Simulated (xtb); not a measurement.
xtb input (GFN2-xTB):

```bash
xtb mol.xyz --gfn 2 --sp --chrg 1 --uhf 1
```
mol.xyz:
```
3

Mg     0.00000000     0.00000000     0.00000000
Cl    -0.00000000    -0.00000000    -2.17569806
Cl     0.00000000     0.00000000     2.17569806
```

End of the output:

```
         :::::::::::::::::::::::::::::::::::::::::::::::::::::
         ::                     SUMMARY                     ::
         :::::::::::::::::::::::::::::::::::::::::::::::::::::
         :: total energy              -9.197129453303 Eh    ::
         :: gradient norm              0.000831274200 Eh/a0 ::
         :: HOMO-LUMO gap              2.912695532269 eV    ::
         ::.................................................::
         :: SCC energy                -9.203847541833 Eh    ::
         :: -> isotropic ES            0.159457567531 Eh    ::
         :: -> anisotropic ES         -0.007495723891 Eh    ::
         :: -> anisotropic XC         -0.003091721269 Eh    ::
         :: -> dispersion             -0.001381084848 Eh    ::
         :: repulsion energy           0.006718088530 Eh    ::
         :: add. restraining           0.000000000000 Eh    ::
         :: total charge               1.000000000002 e     ::
         :::::::::::::::::::::::::::::::::::::::::::::::::::::

           -------------------------------------------------
          |                Property Printout                |
           -------------------------------------------------

    * Orbital Energies and Occupations

         #    Occupation            Energy/Eh            Energy/eV
      -------------------------------------------------------------
         1        2.0000           -1.2689462             -34.5298
         2        2.0000           -1.2444335             -33.8628
         3        2.0000           -0.7156776             -19.4746
         4        2.0000           -0.6684298             -18.1889
         5        2.0000           -0.6684298             -18.1889
         6        1.8663           -0.6593740             -17.9425
Note: The following floating-point exceptions are signalling: IEEE_UNDERFLOW_FLAG IEEE_DENORMAL
normal termination of xtb
         7        1.5668           -0.6578539             -17.9011
         8        1.5668           -0.6578539             -17.9011 (HOMO)
         9                         -0.5508143             -14.9884 (LUMO)
        10                         -0.2775028              -7.5512
        11                         -0.2775028              -7.5512
        12                         -0.2113127              -5.7501
        13                         -0.2113127              -5.7501
        14                         -0.2106592              -5.7323
        15                         -0.2106592              -5.7323
        16                         -0.2060459              -5.6068
        17                         -0.2056894              -5.5971
        18                         -0.2049450              -5.5768
        19                         -0.2049450              -5.5768
       ...                                ...                  ...
        27                          0.7591631              20.6579
      -------------------------------------------------------------
                  HL-Gap            0.1070396 Eh            2.9127 eV
             Fermi-level           -0.6309662 Eh          -17.1695 eV

     #   Z          covCN         q      C6AA      α(0)
     1  12 Mg       1.464     0.537   120.100    26.951
     2  17 Cl       0.732     0.231    92.285    14.694
     3  17 Cl       0.732     0.231    92.285    14.694

 Mol. C6AA /au·bohr⁶  :        862.217191
 Mol. C8AA /au·bohr⁸  :      48950.740139
 Mol. α(0) /au        :         56.338404

Wiberg/Mayer (AO) data.
largest (>0.10) Wiberg bond orders for each atom

 ---------------------------------------------------------------------------
     #   Z sym  total        # sym  WBO       # sym  WBO       # sym  WBO
 ---------------------------------------------------------------------------
     1  12 Mg   2.080 --     2 Cl   1.040     3 Cl   1.040
     2  17 Cl   1.316 --     1 Mg   1.040     3 Cl   0.276
     3  17 Cl   1.316 --     1 Mg   1.040     2 Cl   0.276
 ---------------------------------------------------------------------------

Topologies differ in total number of bonds
Writing topology from bond orders to xtbtopo.mol

molecular dipole:
                 x           y           z       tot (Debye)
 q only:        0.000       0.000      -0.000
   full:       -0.000      -0.000       0.000       0.000
molecular quadrupole (traceless):
                xx          xy          yy          xz          yz          zz
 q only:       -3.910       0.000      -3.910       0.000       0.000       7.820
  q+dip:       -5.623       0.000      -5.623      -0.000      -0.000      11.246
   full:       -4.020       0.000      -4.020      -0.000      -0.000       8.040

           -------------------------------------------------
          | TOTAL ENERGY               -9.197129453303 Eh   |
          | GRADIENT NORM               0.000831274200 Eh/α |
          | HOMO-LUMO GAP               2.912695532269 eV   |
           -------------------------------------------------

------------------------------------------------------------------------
------------------------------------------------------------------------
 total:
 SCF:
```
